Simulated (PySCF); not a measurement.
# Exercise with solution: entropy of an ideal gas

B(F)(Cl)2(NH3) (BCl2FH3N), SMILES FB(Cl)Cl.N (of its parts, which are bonded in the computed structure), neutral, multiplicity 1.

Coordinates come from a PBE-D3(BJ)/def2-SVP optimisation. The structure was generated by enumeration; whether it is a known compound was not checked.

PySCF with PBE-D3(BJ)/def2-SVP gives the harmonic wavenumbers 131, 206, 226, 296, 338, 367, 504, 672, 717, 829, 947, 1172, 1263, 1538, 1550, 3351, 3473, 3492 cm⁻¹ and the rotational temperatures 0.1670, 0.1066, 0.0924 K. The molar mass is 117.74 g/mol, the symmetry number 1, the spin multiplicity 1.

Task: Work out the entropy at 298.15 K and 1 atm in the rigid-rotor, harmonic-oscillator model.

Result: 
Translation (Sackur–Tetrode at 1 atm): S = R[1.5 ln M + 2.5 ln T − 1.16487] = 168.2 J/(mol K).
Rotation: q = (√π/σ) T^1.5/√(θA θB θC) = 225000, S = R[ln q + 3/2] = 114.9 J/(mol K).
Vibration: with u = 1.4388 ν/T, each mode gives R[u/(e^u − 1) − ln(1 − e^−u)]:
| ν (cm⁻¹) | modes | u | S (J/(mol K)) |
|---|---|---|---|
| 131 | 1 | 0.63 | 12.26 |
| 206 | 1 | 0.99 | 8.70 |
| 226 | 1 | 1.09 | 7.99 |
| 296 | 1 | 1.43 | 6.02 |
| 338 | 1 | 1.63 | 5.11 |
| 367 | 1 | 1.77 | 4.57 |
| 504 | 1 | 2.43 | 2.71 |
| 672 | 1 | 3.24 | 1.43 |
| 717 | 1 | 3.46 | 1.20 |
| 829 | 1 | 4.00 | 0.77 |
| 947 | 1 | 4.57 | 0.48 |
| 1172 | 1 | 5.66 | 0.19 |
| 1263 | 1 | 6.09 | 0.13 |
| 1538 | 1 | 7.42 | 0.04 |
| 1550 | 1 | 7.48 | 0.04 |
The stiffer modes add less than 0.005 each. Sum 51.7 J/(mol K).
Spin: R ln 1 = 0.0 J/(mol K).
Total 334.8 J/(mol K); the program's own thermochemistry gives 334.8. Translation makes up 50 % and vibration 15 %. Anharmonicity, hindered rotation and orbital degeneracy are left out.
